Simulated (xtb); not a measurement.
xtb input (GFN2-xTB):

```bash
xtb mol.xyz --gfn 2 --sp --chrg 1 --uhf 4
```
mol.xyz:
```
1

Ir     0.00000000     0.00000000     0.00000000
```

Output:

```
-----------------------------------------------------------
     |                   =====================                   |
     |                           x T B                           |
     |                   =====================                   |
     |                         S. Grimme                         |
     |          Mulliken Center for Theoretical Chemistry        |
     |                    University of Bonn                     |
      -----------------------------------------------------------

   xtb is free software: you can redistribute it and/or modify it under
   the terms of the GNU Lesser General Public License as published by
   the Free Software Foundation, either version 3 of the License, or
   (at your option) any later version.

   xtb is distributed in the hope that it will be useful,
   but WITHOUT ANY WARRANTY; without even the implied warranty of
   MERCHANTABILITY or FITNESS FOR A PARTICULAR PURPOSE.  See the
   GNU Lesser General Public License for more details.

   Cite this work as:
   * C. Bannwarth, E. Caldeweyher, S. Ehlert, A. Hansen, P. Pracht,
     J. Seibert, S. Spicher, S. Grimme, WIREs Comput. Mol. Sci., 2020, 11,
     e01493. DOI: 10.1002/wcms.1493

   for GFN2-xTB:
   * C. Bannwarth, S. Ehlert and S. Grimme., J. Chem. Theory Comput., 2019,
     15, 1652-1671. DOI: 10.1021/acs.jctc.8b01176
   for GFN1-xTB:
   * S. Grimme, C. Bannwarth, P. Shushkov, J. Chem. Theory Comput., 2017,
     13, 1989-2009. DOI: 10.1021/acs.jctc.7b00118
   for GFN0-xTB:
   * P. Pracht, E. Caldeweyher, S. Ehlert, S. Grimme, ChemRxiv, 2019, preprint.
     DOI: 10.26434/chemrxiv.8326202.v1
   for GFN-FF:
   * S. Spicher and S. Grimme, Angew. Chem. Int. Ed., 2020, 59, 15665-15673.
     DOI: 10.1002/anie.202004239

   for ALPB and GBSA implicit solvation:
   * S. Ehlert, M. Stahn, S. Spicher, S. Grimme, J. Chem. Theory Comput.,
     2021, 17, 4250-4261. DOI: 10.1021/acs.jctc.1c00471

   for ddCOSMO and CPCM-X implicit solvation:
   * M. Stahn, S. Ehlert, S. Grimme, J. Phys. Chem. A,
     2023, XX, XXXX-XXXX. DOI: 10.1021/acs.jpca.3c04382

   for DFT-D4:
   * E. Caldeweyher, C. Bannwarth and S. Grimme, J. Chem. Phys., 2017,
     147, 034112. DOI: 10.1063/1.4993215
   * E. Caldeweyher, S. Ehlert, A. Hansen, H. Neugebauer, S. Spicher,
     C. Bannwarth and S. Grimme, J. Chem. Phys., 2019, 150, 154122.
     DOI: 10.1063/1.5090222
   * E. Caldeweyher, J.-M. Mewes, S. Ehlert and S. Grimme, Phys. Chem. Chem. Phys.
     2020, 22, 8499-8512. DOI: 10.1039/D0CP00502A

   for sTDA-xTB:
   * S. Grimme and C. Bannwarth, J. Chem. Phys., 2016, 145, 054103.
     DOI: 10.1063/1.4959605

   in the mass-spec context:
   * V. Asgeirsson, C. Bauer and S. Grimme, Chem. Sci., 2017, 8, 4879.
[...]
  35     -3.0869009  0.000000E+00  0.579E-03   10.73      10.7  T
  36     -3.0869009  0.000000E+00  0.463E-03   10.73      10.7  T
  37     -3.0869009  0.000000E+00  0.371E-03   10.73      10.7  T
  38     -3.0869009  0.000000E+00  0.296E-03   10.73      10.7  T
  39     -3.0869009  0.000000E+00  0.237E-03   10.73      10.7  T
  40     -3.0869009  0.000000E+00  0.190E-03   10.73      10.7  T
  41     -3.0869009  0.000000E+00  0.152E-03   10.73      10.7  T
  42     -3.0869009  0.000000E+00  0.121E-03   10.73      10.7  T
  43     -3.0869009  0.000000E+00  0.971E-04   10.73      10.7  T
  44     -3.0869009  0.000000E+00  0.777E-04   10.73      10.7  T

   *** convergence criteria satisfied after 44 iterations ***

         #    Occupation            Energy/Eh            Energy/eV
      -------------------------------------------------------------
         1        1.4000           -0.7483519             -20.3637
         2        1.4000           -0.7483519             -20.3637
         3        1.4000           -0.7483519             -20.3637
         4        1.4000           -0.7483519             -20.3637
         5        1.4000           -0.7483519             -20.3637
         6        1.0000           -0.7138267             -19.4242 (HOMO)
         7                         -0.3194229              -8.6919 (LUMO)
         8                         -0.3194229              -8.6919
         9                         -0.3194229              -8.6919
      -------------------------------------------------------------
                  HL-Gap            0.3944038 Eh           10.7323 eV
             Fermi-level           -0.6326810 Eh          -17.2161 eV

 SCC (total)                   0 d,  0 h,  0 min,  0.006 sec
 SCC setup                      ...        0 min,  0.000 sec (  1.024%)
 Dispersion                     ...        0 min,  0.000 sec (  0.270%)
 classical contributions        ...        0 min,  0.000 sec (  0.057%)
 integral evaluation            ...        0 min,  0.000 sec (  3.100%)
 iterations                     ...        0 min,  0.005 sec ( 93.597%)
 molecular gradient             ...        0 min,  0.000 sec (  0.824%)
 printout                       ...        0 min,  0.000 sec (  1.008%)

         :::::::::::::::::::::::::::::::::::::::::::::::::::::
         ::                     SUMMARY                     ::
         :::::::::::::::::::::::::::::::::::::::::::::::::::::
         :: total energy              -3.086900883553 Eh    ::
         :: gradient norm              0.000000000000 Eh/a0 ::
         :: HOMO-LUMO gap             10.732274514942 eV    ::
         ::.................................................::
         :: SCC energy                -3.086900883553 Eh    ::
         :: -> isotropic ES            0.094322058333 Eh    ::
         :: -> anisotropic ES          0.000000000000 Eh    ::
Note: The following floating-point exceptions are signalling: IEEE_DENORMAL
normal termination of xtb
         :: -> anisotropic XC          0.000000000000 Eh    ::
         :: -> dispersion              0.000000000000 Eh    ::
         :: repulsion energy           0.000000000000 Eh    ::
         :: add. restraining           0.000000000000 Eh    ::
         :: total charge               0.999999999999 e     ::
         :::::::::::::::::::::::::::::::::::::::::::::::::::::

           -------------------------------------------------
          |                Property Printout                |
           -------------------------------------------------

    * Orbital Energies and Occupations

         #    Occupation            Energy/Eh            Energy/eV
      -------------------------------------------------------------
         1        1.4000           -0.7483519             -20.3637
         2        1.4000           -0.7483519             -20.3637
         3        1.4000           -0.7483519             -20.3637
         4        1.4000           -0.7483519             -20.3637
         5        1.4000           -0.7483519             -20.3637
         6        1.0000           -0.7138267             -19.4242 (HOMO)
         7                         -0.3194229              -8.6919 (LUMO)
         8                         -0.3194229              -8.6919
         9                         -0.3194229              -8.6919
      -------------------------------------------------------------
                  HL-Gap            0.3944038 Eh           10.7323 eV
             Fermi-level           -0.6326810 Eh          -17.2161 eV

     #   Z          covCN         q      C6AA      α(0)
     1  77 Ir       0.000     1.000   426.325    44.454

 Mol. C6AA /au·bohr⁶  :        426.325090
 Mol. C8AA /au·bohr⁸  :      46883.364450
 Mol. α(0) /au        :         44.453901

Wiberg/Mayer (AO) data.
largest (>0.10) Wiberg bond orders for each atom

 ---------------------------------------------------------------------------
     #   Z sym  total        # sym  WBO       # sym  WBO       # sym  WBO
 ---------------------------------------------------------------------------
     1  77 Ir   0.000
 ---------------------------------------------------------------------------

molecular dipole:
                 x           y           z       tot (Debye)
 q only:        0.000       0.000       0.000
   full:        0.000       0.000       0.000       0.000
molecular quadrupole (traceless):
                xx          xy          yy          xz          yz          zz
 q only:        0.000       0.000       0.000       0.000       0.000       0.000
  q+dip:        0.000       0.000       0.000       0.000       0.000       0.000
   full:        0.000       0.000       0.000       0.000       0.000       0.000

           -------------------------------------------------
          | TOTAL ENERGY               -3.086900883553 Eh   |
          | GRADIENT NORM               0.000000000000 Eh/α |
          | HOMO-LUMO GAP              10.732274514942 eV   |
           -------------------------------------------------

------------------------------------------------------------------------
------------------------------------------------------------------------
 total:
 SCF:
```
